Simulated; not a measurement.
Results of a calculation; reference values are marked as such.
Ionisation ladder of niobium, from Nb22+ to Nb40+. Each ion is in the ground configuration listed by NIST, and IE = E(next ion) - E(this ion), with E = 0 for the bare nucleus. Code: a radial shooting solver on a logarithmic mesh with Libxc functionals. Model: scalar-relativistic Kohn-Sham, BLYP, spin-polarised, spherical densities, finite nucleus; open shells are filled with parallel spins first (spin-orbit coupling, left out, can overturn this in heavy ions); Fermi nuclear charge, rms radius 4.324 fm.

species  configuration  E (hartree)  IE, Delta-SCF (eV)  -e(HOMO) (eV)     HOMO  <r> HOMO (bohr)  IE, NIST (eV)       kind  error (eV)
Nb22+         [Ar] 3d1  -3530.91420              999.47         968.69    3d up            0.356           1000     theory        -0.5
Nb23+             [Ar]  -3494.18446              1184.2         1156.5       3p            0.390           1176  semi-emp.        +8.2
Nb24+     [Ne] 3s2 3p5  -3450.66544              1240.3         1212.6  3p down            0.386           1231  semi-emp.        +9.7
Nb25+     [Ne] 3s2 3p4  -3405.08556              1296.1         1268.6  3p down            0.382           1294  semi-emp.        +2.4
Nb26+     [Ne] 3s2 3p3  -3357.45633              1370.4         1341.1    3p up            0.378           1368  semi-emp.        +2.4
Nb27+     [Ne] 3s2 3p2  -3307.09661              1429.4         1400.2    3p up            0.374           1439  semi-emp.        -9.6
Nb28+     [Ne] 3s2 3p1  -3254.56857              1487.7         1459.0    3p up            0.371           1488  semi-emp.        -0.3
Nb29+         [Ne] 3s2  -3199.89594              1625.8         1600.2       3s            0.379           1626  semi-emp.        -0.1
Nb30+         [Ne] 3s1  -3140.14835              1690.4         1663.8    3s up            0.376         1685.0  semi-emp.        +5.4
Nb31+             [Ne]  -3078.02751              4051.4         3970.3       2p            0.134           4020  semi-emp.       +31.3
Nb32+     [He] 2s2 2p5  -2929.14137              4215.5         4134.5  2p down            0.133           4187  semi-emp.       +28.5
Nb33+     [He] 2s2 2p4  -2774.22527              4377.8         4298.1  2p down            0.132           4369  semi-emp.        +8.8
Nb34+     [He] 2s2 2p3  -2613.34496              4600.2         4514.3    2p up            0.130           4540  semi-emp.       +60.2
Nb35+     [He] 2s2 2p2  -2444.28953              4773.5         4687.8    2p up            0.129           4815  semi-emp.       -41.5
Nb36+     [He] 2s2 2p1  -2268.86683              4944.3         4860.4    2p up            0.127           5011  semi-emp.       -66.7
Nb37+         [He] 2s2  -2087.16553              5267.3         5204.5       2s            0.147           5265  semi-emp.        +2.3
Nb38+         [He] 2s1  -1893.59695              5434.8         5370.3    2s up            0.146         5426.1     theory        +8.8
Nb39+             [He]  -1693.87106               22688          22427       1s           0.0358        22648.0     theory       +39.9
Nb40+              1s1   -860.10563               23405          23140    1s up           0.0355        23388.9     theory       +15.8

Reference values: NIST Atomic Spectra Database (exp. = measured, semi-emp. = semi-empirical, theory = theoretical value adopted there). Errors are taken from the NIST values before rounding. The ionisation energy per charge of the ion left behind rises most, in proportion, at Nb39+ ([He]), from 139.35 to 567.20 eV. Against the entries that are not theoretical the mean signed error is +0.2 % and the largest -1.3 %. Open shells are spherical and high-spin; term and fine-structure splittings are not resolved.

Cost: 19 timed runs behind this needed 0.02 to 0.12 s of wall time each (median 0.08 s), on one thread (processor not recorded).
